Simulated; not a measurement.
Consider the formal exchange of groups at a B–N bond: `CB(F)[NH][AlH2]` + `C=CCC(C)C` → `C=CCB(C)F` + `CC(C)[NH][AlH2]`.

Calculated with an electronic-structure code (gas phase, PBE0-D4/def2-TZVP geometries, no zero-point term in ΔE). CBS: MP2 limit from def2 TZ/QZ plus the TZ coupled-cluster correction, frozen cores. DFT in def2-TZVPP. Each species was taken in one conformer, which may not be the lowest. Close contacts that the SMILES don't draw, and that count in the energies: Al···F 2.01 Å in `CB(F)[NH][AlH2]`.

```csv
species,B2PLYP energy (Eh)
`CB(F)[NH][AlH2]`,-463.55512
`C=CCC(C)C`,-235.70090
`C=CCB(C)F`,-281.86818
`CC(C)[NH][AlH2]`,-417.33665
```

Question: Work out ΔE.

Answer: ΔE = (-281.86818) + (-417.33665) − (-463.55512) − (-235.70090) = 0.05119 Eh = +1.39 eV. CCSD(T)/CBS gives +1.49 eV.

Largest T1 diagnostic among the species: 0.012.

The D4 term adds +0.03 eV with B3LYP and +0.02 eV with PBE0; it sums over pairs of atoms, weighted by their polarisabilities, and B3LYP, whose exchange is more repulsive, gets the larger term. In def2-TZVPP, CCSD(T) changes the Hartree–Fock value by +0.10 eV (the triples alone add +0.01 eV) and MP2 changes it by +0.15 eV.

B3LYP here is the variant with VWN-RPA as its local correlation; programs differ in this.

Wall-clock times of runs on species here: CCSD(T)/def2-TZVPP single point (4 runs), 12 s to 17 min each. They ran on 2 to 4 threads of various AMD EPYC, Arm Neoverse and Intel Xeon processors, plus one NVIDIA H100 GPU for one of the runs. Shared hosts and GPUs; development build.
